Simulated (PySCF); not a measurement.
Isomers of C4H8F3NSi.

All values: PBE0/pcSseg-1 (PySCF) at GFN2-xTB geometries, gas phase, one conformer each.

(1) Rank by the highest Hirshfeld charge on any atom, lowest value first.
A. `[F:1][C:2]([F:3])([F:4])[Si@@H:5]1[CH2:6][CH2:7][CH2:8][NH:9]1` with C2–Si5–C6–C7 -145°, Si5–C6–C7–C8 41°, C6–C7–C8–N9 -32°, C7–C8–N9–Si5 5°
B. `[F:1]/[C:2](=[CH:3]/[CH2:4][NH:5][SiH3:6])[CH:7]([F:8])[F:9]` with C2–C3–C4–N5 -117°, C3–C4–N5–Si6 -142°, F1–C2–C7–F8 -120°
C. `[CH2:1]=[CH:2][CH2:3][NH:4][SiH2:5][C:6]([F:7])([F:8])[F:9]` with C1–C2–C3–N4 122°, C2–C3–N4–Si5 88°, C3–N4–Si5–C6 180°
D. `[F:1][CH2:2][Si@@H:3]1[CH2:4][C@@H:5]([CH:6]([F:7])[F:8])[NH:9]1` with F1–C2–Si3–C4 -166°, C4–C5–C6–F7 49°, C2–Si3–C4–C5 -120°, Si3–C4–C5–C6 -103°, C4–C5–N9–Si3 -16°, C2–Si3–N9–C5 130°
E. `[CH3:1]/[C:2](=[N:3]\[CH2:4][SiH3:5])[C:6]([F:7])([F:8])[F:9]` with C2–N3–C4–Si5 98°

(2) Rank by HOMO–LUMO gap, highest first.
A. `[F:1]/[C:2](=[CH:3]/[CH2:4][NH:5][SiH3:6])[CH:7]([F:8])[F:9]` with C2–C3–C4–N5 -117°, C3–C4–N5–Si6 -142°, F1–C2–C7–F8 -120°
B. `[F:1][CH2:2][Si@@H:3]1[CH2:4][C@@H:5]([CH:6]([F:7])[F:8])[NH:9]1` with F1–C2–Si3–C4 -166°, C4–C5–C6–F7 49°, C2–Si3–C4–C5 -120°, Si3–C4–C5–C6 -103°, C4–C5–N9–Si3 -16°, C2–Si3–N9–C5 130°
C. `[CH2:1]=[CH:2][CH2:3][NH:4][SiH2:5][C:6]([F:7])([F:8])[F:9]` with C1–C2–C3–N4 122°, C2–C3–N4–Si5 88°, C3–N4–Si5–C6 180°
D. `[F:1][C:2]([F:3])([F:4])[Si@@H:5]1[CH2:6][CH2:7][CH2:8][NH:9]1` with C2–Si5–C6–C7 -145°, Si5–C6–C7–C8 41°, C6–C7–C8–N9 -32°, C7–C8–N9–Si5 5°
E. `[CH3:1]/[C:2](=[N:3]\[CH2:4][SiH3:5])[C:6]([F:7])([F:8])[F:9]` with C2–N3–C4–Si5 98°

Answers

(1) E (+0.329 e), B (+0.348 e), C (+0.360 e), A (+0.372 e), D (+0.402 e).

(2) D (7.59 eV), B (7.34 eV), C (7.19 eV), E (6.83 eV), A (6.37 eV).

All values together:

```
                    SMILES  μ (D)  HOMO (eV)  LUMO (eV)  lowest IAO charge (e)  highest IAO charge (e)  lowest Hirshfeld charge (e)  highest Hirshfeld charge (e)
FC[Si@@H]1C[C@@H](C(F)F)N1   2.17      -7.16       0.18             -0.682 (N)             +1.028 (Si)                   -0.253 (N)                   +0.402 (Si)
       C=CCN[SiH2]C(F)(F)F   3.18      -7.31      -0.12             -0.675 (N)             +0.878 (Si)                   -0.239 (N)                   +0.360 (Si)
   C/C(=N\C[SiH3])C(F)(F)F   3.59      -7.65      -0.82             -0.469 (C)              +0.792 (C)                   -0.137 (N)                   +0.329 (Si)
     FC(F)(F)[Si@@H]1CCCN1   3.41      -6.99       0.59             -0.686 (N)             +0.998 (Si)                   -0.243 (N)                   +0.372 (Si)
     F/C(=C/CN[SiH3])C(F)F   0.22      -6.99      -0.62             -0.677 (N)             +0.751 (Si)                   -0.241 (N)                   +0.348 (Si)
```

Conformers: `[F:1][CH2:2][Si@@H:3]1[CH2:4][C@@H:5]([CH:6]([F:7])[F:8])[NH:9]1` with F1–C2–Si3–C4 -166°, C4–C5–C6–F7 49°, C2–Si3–C4–C5 -120°, Si3–C4–C5–C6 -103°, C4–C5–N9–Si3 -16°, C2–Si3–N9–C5 130°; `[CH2:1]=[CH:2][CH2:3][NH:4][SiH2:5][C:6]([F:7])([F:8])[F:9]` with C1–C2–C3–N4 122°, C2–C3–N4–Si5 88°, C3–N4–Si5–C6 180°; `[CH3:1]/[C:2](=[N:3]\[CH2:4][SiH3:5])[C:6]([F:7])([F:8])[F:9]` with C2–N3–C4–Si5 98°; `[F:1][C:2]([F:3])([F:4])[Si@@H:5]1[CH2:6][CH2:7][CH2:8][NH:9]1` with C2–Si5–C6–C7 -145°, Si5–C6–C7–C8 41°, C6–C7–C8–N9 -32°, C7–C8–N9–Si5 5°; `[F:1]/[C:2](=[CH:3]/[CH2:4][NH:5][SiH3:6])[CH:7]([F:8])[F:9]` with C2–C3–C4–N5 -117°, C3–C4–N5–Si6 -142°, F1–C2–C7–F8 -120°.

Cost: 5 timed runs behind this (PBE0/pcSseg-1 NMR shielding; inputs of 17 atoms) took 31 s to 2.5 min of wall time each (median 85 s), on one thread of various Arm Neoverse and Intel Xeon processors (where recorded). Some hosts were shared with other jobs.
